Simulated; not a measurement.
A set of 12 reactions (ligand exchange), with CCSD(T)/CBS values in kJ/mol:

```tsv
reaction	ΔE
`[SiH3]N([SiH3])B(Cl)Cl` + HCl → `ClB(Cl)Cl` + `[SiH3]N[SiH3]`	41.1
`[CH3][In]([CH3])[SeH]` + H–F → `[CH3][In]([F])[SeH]` + CH₄	-92.6
`CB[Si](Cl)(Cl)Cl` + `N=C(F)[SiH3]` → `CB/N=C(/F)[SiH3]` + `Cl[SiH](Cl)Cl`	-119.3
`[SiH3][SiH2][O][GeH3]` + `[OH][GeH]([F])[SH]` → `[OH][GeH]([F])[S][SiH3]` + `[SiH3][O][GeH3]`	-67.7
`[OH][Ga]([SiH3])[GaH2]` + `[OH][Cd][Br]` → `[SiH3][O][Cd][Br]` + `[OH][GaH][GaH2]`	-83.4
`C[CH]([SiH3])[InH2]` + `FCS` → `FC[S][InH2]` + `CC[SiH3]`	-112.0
`C[O][Al]([OH])[O]C` + HBr → `C[O][Al]([OH])[Br]` + CH₃OH	-40.3
`CB[Si](Cl)(Cl)Cl` + CH₃SH → `CS[Si](Cl)(Cl)Cl` + `BC`	-70.4
`[SiH3][SiH2][O][GeH3]` + `C=C=C(N)F` → `C=C=C(F)N[SiH3]` + `[SiH3][O][GeH3]`	-55.4
`[CH3][Sn]([NH2])([NH2])[NH2]` + HCl → `[NH2][Sn]([NH2])([NH2])[Cl]` + CH₄	-122.2
`[NH2][In]([Cl])[Br]` + HBr → `[NH2][In]([Br])[Br]` + HCl	-20.9
`C[O][Al]([OH])[O]C` + HCl → `C[O][Al]([Cl])[O]C` + H₂O	-37.8
```

Gas-phase electronic energies from the program, PBE0-D4/def2-TZVP geometries. CBS: MP2 limit from def2 TZ/QZ plus the TZ coupled-cluster correction, frozen cores. This one scheme is used for every species. Functionals use def2-TZVPP. B3LYP here is the variant with VWN-RPA as its local correlation; programs differ in this. def2 core potentials past Kr. For Br, Cd, Ga, Ge, In, Se, Sn outer-core shells are correlated without core-valence functions, which leaves a few kJ/mol of doubt a bond. Scalar relativity is left out up to krypton. One conformer a species, not always the lowest.

Question: Give the mean, mean absolute and largest difference (level minus CCSD(T)/CBS, kJ/mol) for: PBE-D4, r2SCAN-D4, PBE0-D4, B3LYP-D4, PBE, r2SCAN, PBE0, B3LYP, CCSD/def2-TZVPP, CCSD(T)/def2-TZVPP, MP2/def2-QZVPP, SCS-MP2/def2-QZVPP, HF/CBS(def2), MP2/CBS(def2). (Best estimate.)

Answer: the program gave:
```tsv
level	mean	mean absolute	largest
PBE-D4	4.1	8.9	27.7
r2SCAN-D4	-2.2	6.6	-15.2
PBE0-D4	1.8	6.1	16.5
B3LYP-D4	-1.1	6.0	-13.5
PBE	2.9	11.3	26.8
r2SCAN	-2.7	7.1	-16.4
PBE0	0.6	8.0	16.7
B3LYP	-3.0	9.7	-19.6
CCSD/def2-TZVPP	1.2	3.4	-8.3
CCSD(T)/def2-TZVPP	2.0	2.7	5.0
MP2/def2-QZVPP	-3.5	4.7	-10.8
SCS-MP2/def2-QZVPP	-4.0	5.0	-14.2
HF/CBS(def2)	-11.5	12.9	-38.9
MP2/CBS(def2)	-4.3	5.1	-12.7
```

The largest T1 diagnostic in the set is 0.015, for `[OH][Ga]([SiH3])[GaH2]` (customary mark 0.02).

CCSD(T)/CBS is a level of theory with its own doubt, and the functionals carry their triple-zeta basis error, so these figures describe this set and don't rank the functionals.

Wall-clock times of runs on species here (2 to 14 atoms): PBE-D4/def2-TZVPP single point (39 runs), 0.2 to 6 s each on 2 to 8 threads, plus one NVIDIA H100 GPU for one of the runs; B3LYP-D4/def2-TZVPP single point (39 runs), 0.25 to 17 s each on 2 to 8 threads, plus one NVIDIA H100 GPU for one of the runs; MP2/def2-QZVPP single point (28 runs), 6 to 45 s each on 2 to 8 threads, plus one NVIDIA H100 GPU for 2 of the runs; PBE0-D4/def2-TZVP vibrational analysis (36 runs), 0.8 s to 7.3 min each on 2 to 8 threads. They ran on various AMD EPYC, Arm Neoverse and Intel Xeon processors (where recorded). Some hosts and some GPUs were shared, so the times are rough. The program was a development build.
